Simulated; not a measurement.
Results of a calculation; reference values are marked as such.
Rn II, configuration [Hg] 6p4 7p1 (not the ground configuration). Level of theory: scalar-relativistic Kohn-Sham, LDA (Slater exchange, Perdew-Wang correlation), spin-polarised, spherical densities, finite nucleus; open shells are filled with parallel spins first (spin-orbit coupling, left out, can overturn this in heavy ions); Fermi nuclear charge, rms radius 5.6915 fm (a radial shooting solver on a logarithmic mesh with Libxc functionals).

Radial electron density D(r) = 4 pi r^2 rho(r):

r (bohr),D(r) (e/bohr),spin D(r)
0.003027,61.54,-0.0000191
0.00358,72.59,0.0000576
0.004202,83.59,0.000195
0.00497,95.03,0.000451
0.00588,105.5,0.000889
0.0069,113.8,0.00157
0.008162,119.6,0.00270
0.009655,121.7,0.00443
0.01133,120.3,0.00686
0.0134,115.9,0.0104
0.01573,110.9,0.0149
0.01861,107.7,0.0207
0.02201,109.8,0.0270
0.02583,118.6,0.0322
0.03055,134.3,0.0351
0.03585,151.1,0.0330
0.04241,163.4,0.0246
0.05017,164.1,0.0111
0.05888,153.3,-0.000975
0.06965,137.7,-0.00343
0.08239,130.1,0.0119
0.09669,136.9,0.0393
0.1144,151.6,0.0616
0.1342,156.3,0.0553
0.1588,139.6,0.0206
0.1878,110.4,-0.00249
0.2204,92.72,0.0278
0.2607,96.07,0.0968
0.3084,107.4,0.120
0.3619,104.1,0.0590
0.4282,81.28,-0.00326
0.5024,55.35,0.0598
0.5944,38.37,0.229
0.7031,32.29,0.302
0.8251,28.91,0.167
0.976,22.98,-0.0191
1.145,16.19,0.0475
1.355,10.57,0.469
1.603,7.213,1.00
1.881,5.245,1.29
2.225,3.574,1.18
2.632,2.106,0.813
3.089,1.081,0.467
3.654,0.5024,0.274
4.288,0.3113,0.241
5.072,0.2686,0.253
6,0.2277,0.225
7.041,0.1523,0.152
8.329,0.07100,0.0710
9.853,0.02226,0.0223
11.56,0.004911,0.00491
13.68,0.0006279,0.000628

D(r) has 4 maxima, at r = 0.00973, 0.0467, 0.129, 0.326 bohr, and minima at 0.0192, 0.0824, 0.233 bohr, inside which lie 1.86, 10.91, 30.16 electrons.

Cost: the calculation behind this needed 0.4 s of wall time on one thread of Arm Neoverse N1. The host was shared with other jobs, which can slow a run.
